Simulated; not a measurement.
Results of a calculation; reference values are marked as such.
Mg, 12 electrons, occupied as [Ne] 3s2 (the NIST ground configuration). Code: a radial shooting solver on a logarithmic mesh with Libxc functionals. Model: non-relativistic Kohn-Sham, PBE, spin-polarised, spherical densities, point nucleus.

Normalised radial functions P(r) = r R(r), r in bohr:

r,1s,2s,3s
0.01647,1.0862,0.2732,0.0603
0.02111,1.3168,0.3302,0.0729
0.02727,1.5802,0.3943,0.0870
0.03494,1.8479,0.4572,0.1009
0.04478,2.1066,0.5135,0.1132
0.05738,2.3251,0.5519,0.1214
0.07353,2.4630,0.5564,0.1220
0.09423,2.4765,0.5072,0.1105
0.1207,2.3310,0.3840,0.0822
0.156,2.0055,0.1640,0.0321
0.1999,1.5563,-0.1371,-0.0358
0.2561,1.0561,-0.4960,-0.1152
0.3282,0.6057,-0.8532,-0.1901
0.4206,0.2809,-1.1257,-0.2369
0.539,0.0996,-1.2363,-0.2309
0.6907,0.0252,-1.1530,-0.1561
0.8922,0.0039,-0.9021,-0.0088
1.143,0.0004,-0.5918,0.1781
1.465,0.0000,-0.3153,0.3688
1.878,0.0000,-0.1310,0.5189
2.406,0.0000,-0.0405,0.5944
3.083,0.0000,-0.0086,0.5673
3.951,0.0000,-0.0011,0.4460
5.104,0.0000,-0.0001,0.2793
6.54,0.0000,0.0000,0.1406
8.381,0.0000,0.0000,0.0533
10.74,0.0000,0.0000,0.0141

1s: eigenvalue -1257.2 eV, 0 radial nodes, <r> = 0.131 bohr, 90 % of the charge inside 0.234 bohr. 2s: eigenvalue -79.552 eV, 1 radial node at r = 0.180 bohr, <r> = 0.699 bohr, 90 % of the charge inside 1.11 bohr. 3s: eigenvalue -4.699 eV, 2 radial nodes at r = 0.177, 0.904 bohr, <r> = 3.16 bohr, 90 % of the charge inside 4.88 bohr.

The calculation behind this needed 0.15 s of wall time on one thread (processor not recorded).
